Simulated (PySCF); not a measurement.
## No (nobelium, neutral) across methods

[Rn] 5f14 7s1 7p1, high-spin 3P determinant (an excited configuration). Calculation: PySCF 2.14, in cc-pVDZ-X2C (9s8p6d4f1g, 100 functions); scalar relativity by spin-free X2C-1e.

| method | E (hartree) | mean ε 5f β (eV) | mean ε 7s α (eV) | mean ε 7p α (eV) | Σ⟨r²⟩ (bohr²) | ⟨S²⟩ |
| --- | --- | --- | --- | --- | --- | --- |
| PBE0 | -36580.84 | -9.599 | -6.157 | -2.423 | 100.6 | 2.000 |
| revPBE | -36583.44 | -7.252 | -5.427 | -1.937 | 100.6 | 2.000 |
| PW91 | -36584.94 | -7.347 | -5.567 | -1.946 | 100.2 | 2.000 |
| LDA | -36560.99 | -7.509 | -5.745 | -1.923 | 99.78 | 2.001 |
| M06 | -36581.28 | -9.799 | -6.243 | -2.129 | 100.1 | 2.001 |
| UHF | -36569.94836 | -15.611 | -7.659 | -3.666 | 102.9 | 2.001 |
| r2SCAN | -36580.43 | -7.397 | -5.568 | -2.004 | 100.1 | 2.001 |

(1) Estimate the same row for PBE.

Spin-orbit coupling, absent here, splits the open shell strongly.

Answers

(1) E (hartree) = -36582.29; mean ε 5f β (eV) = -7.294; mean ε 7s α (eV) = -5.503; mean ε 7p α (eV) = -1.930; Σ⟨r²⟩ (bohr²) = 100.4; ⟨S²⟩ = 2.000.
